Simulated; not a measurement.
A set of 12 reactions (ligand exchange), with CCSD(T)/CBS values in kJ/mol:

```json
{"reaction": "`B[SiH]([SiH3])Cl` + `C[SiH](O)F` → `BO[SiH](C)F` + `[SiH3][SiH2]Cl`", "ΔE": "-151.3"}
{"reaction": "`N[Si](O)([SiH3])[SiH3]` + `O[SiH3]` → `N[Si](O)([SiH3])O[SiH3]` + SiH₄", "ΔE": "-146.4"}
{"reaction": "`N[SiH2][AlH][SeH]` + `[SiH3]S` → `N[SiH2][AlH][S][SiH3]` + H₂Se", "ΔE": "-2.2"}
{"reaction": "`BCCCl` + `Cl[SiH2][SeH]` → `B[Se][SiH2]Cl` + `CCCl`", "ΔE": "-94.1"}
{"reaction": "`O[SiH2][SeH]` + `[NH2][GaH][OH]` → `[NH2][GaH][O][SiH2]O` + H₂Se", "ΔE": "-66.2"}
{"reaction": "`N[SiH]([AlH2])[SiH3]` + `[SiH3]S` → `[AlH2][S][SiH3]` + `N[SiH2][SiH3]`", "ΔE": "-133.3"}
{"reaction": "`BO[SiH2]N` + `[NH2][InH2]` → `N[SiH2][NH][InH2]` + `BO`", "ΔE": "2.7"}
{"reaction": "`[SiH3][AlH][Cl]` + `N[SiH3]` → `[SiH3][NH][AlH][Cl]` + SiH₄", "ΔE": "-104.3"}
{"reaction": "`[OH][Ti]([Cl])([Cl])[Cl]` + HCl → `[Cl][Ti]([Cl])([Cl])[Cl]` + H₂O", "ΔE": "-22.0"}
{"reaction": "`C[NH][Al]([F])[Cl]` + NH₃ → `[NH2][Al]([F])[Cl]` + CH₃NH₂", "ΔE": "-0.2"}
{"reaction": "`[CH3][AlH][SiH2]S[SiH3]` + `OCS` → `[SiH3]OCS` + `[CH3][AlH][SiH2]S`", "ΔE": "-6.4"}
{"reaction": "`[CH3][ZnH]` + `[SH][GaH2]` → `[ZnH][S][GaH2]` + CH₄", "ΔE": "-133.2"}
```

Program: an electronic-structure code. Geometries: PBE0-D4/def2-TZVP. ΔE: electronic, gas phase. CBS: MP2 limit from def2 TZ/QZ plus the TZ coupled-cluster correction, frozen cores. This one scheme is used for every species. DFT in def2-TZVPP. B3LYP here is the variant with VWN-RPA as its local correlation; programs differ in this. def2 core potentials past Kr. For Ga, In, Se, Ti outer-core shells are correlated without core-valence functions, which leaves a few kJ/mol of doubt a bond. Scalar relativity is left out up to krypton. Each species was taken in one conformer, which may not be the lowest. Close contacts that the SMILES don't draw, and that count in the energies: H···Al 2.00 Å in `N[SiH2][AlH][S][SiH3]`; In···N 2.39 Å in `N[SiH2][NH][InH2]`; H···Al 1.98 Å in `[CH3][AlH][SiH2]S[SiH3]`.

Problem. Give the mean, mean absolute and largest difference (level minus CCSD(T)/CBS, kJ/mol) for: PBE-D4, PBE0-D4, B3LYP-D4, ωB97X-V, B2PLYP, PBE, r2SCAN, PBE0, B3LYP, SCS-MP2/def2-TZVPP, CCSD/def2-TZVPP, MP2/def2-QZVPP, SCS-MP2/def2-QZVPP, MP2/CBS(def2). (Best estimate.)

Solution. The calculation gave: 
| level | mean | mean absolute | largest |
| --- | --- | --- | --- |
| PBE-D4 | 9.6 | 11.1 | 27.8 |
| PBE0-D4 | 6.4 | 7.5 | 17.5 |
| B3LYP-D4 | 1.7 | 4.5 | 15.0 |
| ωB97X-V | 2.9 | 4.6 | 15.0 |
| B2PLYP | 0.1 | 5.4 | 15.8 |
| PBE | 11.0 | 11.5 | 29.7 |
| r2SCAN | 2.5 | 3.2 | 7.1 |
| PBE0 | 7.6 | 7.9 | 19.2 |
| B3LYP | 3.8 | 8.7 | 24.0 |
| SCS-MP2/def2-TZVPP | -3.0 | 5.9 | -10.8 |
| CCSD/def2-TZVPP | 0.6 | 5.6 | 14.1 |
| MP2/def2-QZVPP | -3.7 | 4.4 | -10.4 |
| SCS-MP2/def2-QZVPP | -3.4 | 5.2 | -10.0 |
| MP2/CBS(def2) | -3.6 | 5.1 | -12.5 |

The largest T1 diagnostic in the set is 0.025, for `[Cl][Ti]([Cl])([Cl])[Cl]` (customary mark 0.02).

CCSD(T)/CBS is a level of theory with its own doubt, and the functionals carry their triple-zeta basis error, so these figures describe this set and don't rank the functionals.

Wall-clock times of runs on species here (2 to 15 atoms): PBE-D4/def2-TZVPP single point (45 runs), 0.25 to 6 s each on 2 to 4 threads, plus one NVIDIA H100 GPU for 2 of the runs; B3LYP-D4/def2-TZVPP single point (45 runs), 0.25 to 11 s each on 2 to 4 threads, plus one NVIDIA H100 GPU for 2 of the runs; wB97X-V/def2-TZVPP single point (45 runs), 0.5 to 16 s each on 2 to 4 threads, plus one NVIDIA H100 GPU for 2 of the runs; MP2/def2-QZVPP single point (34 runs), 3.8 to 38 s each on 2 to 4 threads, plus one NVIDIA H100 GPU for 2 of the runs; PBE0-D4/def2-TZVP relaxation (45 runs), 0.65 to 85 s each on 2 to 4 threads, plus one NVIDIA H100 GPU for 2 of the runs; PBE0-D4/def2-TZVP vibrational analysis (35 runs), 0.8 s to 4.5 min each on 2 to 4 threads. They ran on various AMD EPYC, Arm Neoverse and Intel Xeon processors (where recorded). Some hosts and some GPUs were shared with other jobs. The program was a development build.
